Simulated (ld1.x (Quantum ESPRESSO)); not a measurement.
**Cutoff test, manganese, TM**

manganese, norm-conserving Troullier–Martins (Kleinman–Bylander form), made with ld1.x (Quantum ESPRESSO) 7.5 (PW91, scalar-relativistic). Core [Ne] 3s2, reference 3p6 3d5 4s2 4p0. Waves: 3p (bound): rc 0.85 bohr; 3d (bound): rc 0.95 bohr; 4s (bound): rc 1.95 bohr. Local part: the s channel. Core correction: none.

The pseudo-atom Hamiltonian at the reference potential is diagonalised in spherical Bessel functions j_l(qr) that vanish at 20 bohr, with q² up to the cutoff. All-electron valence levels (Ry): 3p -4.0158, 4p -0.1042, 3d -0.5030, 4s -0.3792.

Task: How do the lowest levels (Ry) of each channel move with the cutoff, and are there ghosts?

Result:

```csv
cutoff (Ry),p #1,p #2,p #3,d #1,d #2,s #1,f #1,f #2,Σ f·Δε (mRy)
8,-0.6324,-0.0055,0.0890,0.0574,0.1332,-0.3720,0.1155,0.2302,23117.0
18,-2.7356,-0.0622,0.0639,0.0573,0.1331,-0.3778,0.1155,0.2302,10485.6
35,-3.9265,-0.0695,0.0617,0.0568,0.1315,-0.3788,0.1155,0.2302,3335.7
55,-3.9968,-0.0702,0.0615,0.0545,0.1253,-0.3791,0.1155,0.2302,2901.9
80,-4.0020,-0.0703,0.0615,-0.0128,0.0725,-0.3792,0.1155,0.2302,2533.6
120,-4.0142,-0.0703,0.0615,-0.3969,0.0615,-0.3792,0.1155,0.2302,540.0
200,-4.0156,-0.0703,0.0615,-0.5023,0.0610,-0.3792,0.1155,0.2302,4.4
350,-4.0159,-0.0703,0.0615,-0.5029,0.0610,-0.3792,0.1155,0.2302,0.0
400,-4.0159,-0.0703,0.0615,-0.5029,0.0610,-0.3792,0.1155,0.2302,0.0
```

Result: no extra level below or beside the all-electron valence levels (p, d, s, f tested); 10 mRy is reached at 200 Ry and 1 mRy at 260 Ry.

Its largest configuration-test error is -601 meV.

Time and hardware: the calculation behind this took 3.6 s of wall time on one thread (processor not recorded).
